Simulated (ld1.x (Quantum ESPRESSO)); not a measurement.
Building the RRKJ potential for ytterbium (LDA (PZ), fully relativistic).

ytterbium, norm-conserving RRKJ (Kleinman–Bylander form), made with ld1.x (Quantum ESPRESSO) 7.5 (LDA (PZ), fully relativistic). Core [Kr] 4d10, reference 4f14 5s2 5p6 5d0 6s1 6p0 (charge +1). Waves: 5s (bound): rc 1.30 bohr; 5p (bound): rc 2.35 bohr; 5d (bound, empty): rc 1.95 bohr; 4f (bound): rc 0.95 bohr. Local part: all-electron potential smoothed inside 2.05 bohr (lloc = -2). Core correction: Bessel-smoothed model core inside 0.70 bohr. rho0 = 0.02.

Open shells are filled in proportion to 2j + 1 (rel_dist='average').

Occupied shells without a wave of their own: 6s. They enter only through the test configuration that unscreens the potential, and ld1.x also counts them in the model core charge.

All-electron outer shells of the reference configuration (LDA (PZ), scalar-relativistic, ld1.x):

```tsv
shell	level (eV)	outermost node (bohr)	outermost maximum (bohr)
4p	-344.40	0.26	0.48
4d	-184.58	0.24	0.49
5s	-61.99	0.58	1.07
5p	-34.46	0.62	1.24
4f	-10.06	–	0.49
6s	-9.56	1.46	3.05
5d	-6.75	0.70	1.97
6p	-5.67	1.78	4.01
```

What the tests gave:

```
Ghost test          : no extra level below or beside the all-electron valence levels (s, p1/2, p3/2, d3/2, d5/2, f5/2, f7/2 tested) (spherical-Bessel basis up to 400 Ry, 20 bohr box)
Configuration tests : no test is counted, since the test run did not reproduce the reference configuration
```

ld1.x takes every shell without a wave as core, so the model core holds the 6s electrons as well and exchange and correlation see them twice. This cancels in the reference configuration, but the file is broken for other ones, and its errors say nothing about a proper core correction.

Generation and tests took about 8 s on one core of a shared server CPU.
